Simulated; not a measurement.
Reactions of CH₅ClO₂Si (`O[SiH2]C(O)Cl`).

Isolated molecules relaxed with PBE0-D4/def2-TZVP; ΔE leaves out vibrations. CBS: MP2 limit from def2 TZ/QZ plus the TZ coupled-cluster correction, frozen cores. This one scheme is used for every species, atoms too. For atomizations the MP2-based limit and the directly extrapolated one differ by several kJ/mol either way, and by 10 to 25 for some Ge, Se and Sn compounds, so smaller differences from it don't rank the levels. No spin–orbit coupling; open shells (•) take unrestricted orbitals. Spin–orbit coupling would lower the free atoms: a little for C, Cl, O, Si. Each species was taken in one conformer, which may not be the lowest.

Q: Order these by ΔE at CCSD(T)/CBS, lowest first. (An estimate is asked.)
A. `O[SiH2]C(O)Cl` + H₂S → `OC(Cl)[SiH2]S` + H₂O
B. `O[SiH2]C(O)Cl` + NH₃ → `N[SiH2]C(O)Cl` + H₂O
C. `O[SiH2]C(O)Cl` + H₂O → `O[SiH2]C(O)O` + HCl
D. `O[SiH2]C(O)Cl` → `CO[SiH](O)Cl`
E. `O[SiH2]C(O)Cl` + `B[Si](C)(F)Cl` → `OC(Cl)[SiH2]Cl` + `B[Si](C)(O)F`
F. `O[SiH2]C(O)Cl` → C• + Cl• + 5 H• + 2 O• + Si•
G. `O[SiH2]C(O)Cl` + H₂ → `O[SiH2]CCl` + H₂O

A: D (-278.9 kJ/mol), G (-103.8 kJ/mol), E (+3.3 kJ/mol), C (+17.4 kJ/mol), A (+26.3 kJ/mol), B (+35.6 kJ/mol), F (+3536.4 kJ/mol).

Largest T1 diagnostic: 0.012, for `OC(Cl)[SiH2]S`.

Wall times of runs on species here: PBE0-D4/def2-TZVP vibrational analysis (11 runs), 0.15 s to 3 min each. They ran on 2 to 4 threads of various AMD EPYC, Arm Neoverse and Intel Xeon processors (where recorded). Some shared hosts; development build.
